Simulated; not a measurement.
Reactions of BH₅NPS, SMILES `NBPS`.

Calculated with an electronic-structure code (gas phase, PBE0-D4/def2-TZVP geometries, no zero-point term in ΔE). CCSD(T)/CBS is the MP2 limit (def2-TZVPP, def2-QZVPP) plus CCSD(T) − MP2 in def2-TZVPP, frozen cores. This one scheme is used for every species. Double bonds are as drawn, so ΔE can hold a change between cis and trans. Functionals use def2-TZVPP. For Ga outer-core shells are correlated without core-valence functions, which leaves a few kJ/mol of doubt a bond. Scalar relativity is left out up to krypton. Each species was taken in one conformer, which may not be the lowest. Close contacts that the SMILES don't draw, and that count in the energies: Ga···S 2.53 Å in `S[PH][GaH2]`.

| reaction | CCSD(T)/CBS(def2) (eV) |
| --- | --- |
| `NBPS` + `C/C=C\F` → `PS` + `C/C(BN)=C\F` | -0.24 |
| `NBPS` + HCl → `NBCl` + `PS` | -0.87 |
| `NBPS` + NH₃ → `NBN` + `PS` | ? |
| `NBPS` + `[Cl][GaH2]` → `NBCl` + `S[PH][GaH2]` | -0.21 |
| `NBPS` + H–F → `NBF` + `PS` | -1.30 |

(1) Fill in the missing values. (Best estimate.)

Largest T1 diagnostic: 0.014, for `S[PH][GaH2]`.

Results:

(1) Computed: `NBPS` + NH₃ → `NBN` + `PS`: -0.85 eV.

Wall-clock times of runs on species here (2 to 13 atoms): PBE0-D4/def2-TZVPP single point (12 runs), 0.15 to 3.9 s each; MP2/def2-QZVPP single point (6 runs), 7.5 to 34 s each. They ran on 2 to 4 threads of various AMD EPYC and Arm Neoverse processors (where recorded). Some hosts were shared, and the program was a development build.
